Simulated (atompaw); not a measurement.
## PBE PAW (atompaw) dataset for selenium, scalar-relativistic all-electron reference.

```json
{
 "Element": "Se (Z = 34)",
 "Generator": "atompaw 4.2.0.5",
 "Type": "PAW",
 "Functional": "PBE",
 "Relativity": "scalar-relativistic",
 "Frozen core": "[Ar]",
 "Valence charge": "16",
 "Reference configuration": "3d10 4s2 4p3.5 (charge +0.5)",
 "Partial waves": "4s (bound); 4s channel at 1.5 Ry; 4p (bound); 4p channel at 0.95 Ry; 3d (bound); 3d channel at -3.5 Ry",
 "Local potential": "ultrasoft scheme with l = 3 at 0 Ry, radius 1.20 bohr",
 "Core correction": "smooth core density matched at 0.95 bohr",
 "Augmentation charge": "sinc compensation charge, radius 1.45 bohr; PAW radius 1.70 bohr; waves and projectors: bloechl"
}
```

All-electron outer shells of the reference configuration (PBE, scalar-relativistic, ld1.x):

```tsv
shell	level (eV)	outermost node (bohr)	outermost maximum (bohr)
3p	-157.99	0.21	0.50
3d	-58.12	–	0.45
4s	-21.90	0.70	1.51
4p	-10.79	0.74	1.77
```

Results:

| Item | Value |
| --- | --- |
| Cutoffs needed | 100 Ry and 140 Ry (the cutoffs (Ry, on a coarse ladder) from which the occupation-weighted sum of valence levels, in a spherical-Bessel basis at the reference potential, stays within 10 and 1 mRy of its value at 400 Ry) |
| Ghost test | ghost states, extra bound levels that the all-electron valence spectrum of the same l lacks: s at -45.3 eV, p at -13.0 eV; a true bound ghost makes a file unfit for plane-wave use (spherical-Bessel basis up to 400 Ry, 20 bohr box) |
| Lowest eigenvalue of the overlap operator | 0.00 (p channel) |
| Overlap eigenvalues printed by atompaw (projector basis) | 0.0119, 0.0163, 0.575, 1.16, 3.26, 15.4 |
| Share of each valence orbital outside the PAW sphere | 4s 49 %, 4p 69 %, 3d 1 % |

Generation and tests took about 3 s on one core of a shared server CPU.
